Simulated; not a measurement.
Values are calculated unless marked as measured or tabulated.
Ionisation ladder of silver, from Ag22+ to Ag43+. Each ion is in the ground configuration listed by NIST, and IE = E(next ion) - E(this ion). Level of theory: scalar-relativistic Kohn-Sham, PBE, spin-polarised, spherical densities, finite nucleus; open shells are filled with parallel spins first (spin-orbit coupling, left out, can overturn this in heavy ions); Fermi nuclear charge, rms radius 4.5454 fm (a radial shooting solver on a logarithmic mesh with Libxc functionals).

species,configuration,E (hartree),"IE, Delta-SCF (eV)",<r> HOMO (bohr),"IE, NIST (eV)",kind,error (eV)
Ag22+,[Ar] 3d7,-5063.67696,1081.9,0.321,1082,theory,-0.1
Ag23+,[Ar] 3d6,-5023.91858,1149.0,0.316,1149,theory,0.0
Ag24+,[Ar] 3d5,-4981.69415,1237.5,0.310,1231,theory,+6.5
Ag25+,[Ar] 3d4,-4936.21625,1309.3,0.306,1308,theory,+1.3
Ag26+,[Ar] 3d3,-4888.10060,1382.3,0.302,1382,theory,+0.3
Ag27+,[Ar] 3d2,-4837.30229,1456.4,0.298,1460,theory,-3.6
Ag28+,[Ar] 3d1,-4783.78015,1531.5,0.294,1535,theory,-3.5
Ag29+,[Ar],-4727.49811,1762.5,0.326,1747,semi-emp.,+15.5
Ag30+,[Ne] 3s2 3p5,-4662.72728,1829.8,0.323,1811,semi-emp.,+19.3
Ag31+,[Ne] 3s2 3p4,-4595.48249,1896.4,0.321,1888,semi-emp.,+8.4
Ag32+,[Ne] 3s2 3p3,-4525.79168,1985.2,0.318,1979,semi-emp.,+6.2
Ag33+,[Ne] 3s2 3p2,-4452.83666,2055.2,0.315,2077,semi-emp.,-21.8
Ag34+,[Ne] 3s2 3p1,-4377.30974,2124.3,0.313,2131,semi-emp.,-6.7
Ag35+,[Ne] 3s2,-4299.24259,2303.1,0.321,2302,semi-emp.,+1.1
Ag36+,[Ne] 3s1,-4214.60451,2378.6,0.319,2372.0,semi-emp.,+6.6
Ag37+,[Ne],-4127.19410,5614.4,0.115,5558,semi-emp.,+56.4
Ag38+,[He] 2s2 2p5,-3920.86709,5807.1,0.114,5753,semi-emp.,+54.1
Ag39+,[He] 2s2 2p4,-3707.45864,5997.4,0.113,5966,semi-emp.,+31.4
Ag40+,[He] 2s2 2p3,-3487.05880,6257.1,0.111,6170,semi-emp.,+87.1
Ag41+,[He] 2s2 2p2,-3257.11372,6458.8,0.111,6551,semi-emp.,-92.2
Ag42+,[He] 2s2 2p1,-3019.75658,6657.7,0.110,6785,semi-emp.,-127.3
Ag43+,[He] 2s2,-2775.08898,7089.1,0.127,7082,semi-emp.,+7.1

Reference values: NIST Atomic Spectra Database (exp. = measured, semi-emp. = semi-empirical, theory = theoretical value adopted there). Errors are taken from the NIST values before rounding. The ionisation energy per charge of the ion left behind rises most, in proportion, at Ag37+ ([Ne]), from 64.285 to 147.75 eV. Against the entries that are not theoretical the mean signed error is +0.2 % and the largest -1.9 %. Open shells are spherical and high-spin; term and fine-structure splittings are not resolved.

Cost: 23 timed runs behind this took 0.08 to 0.19 s of wall time each (median 0.14 s), on one thread (processor not recorded).
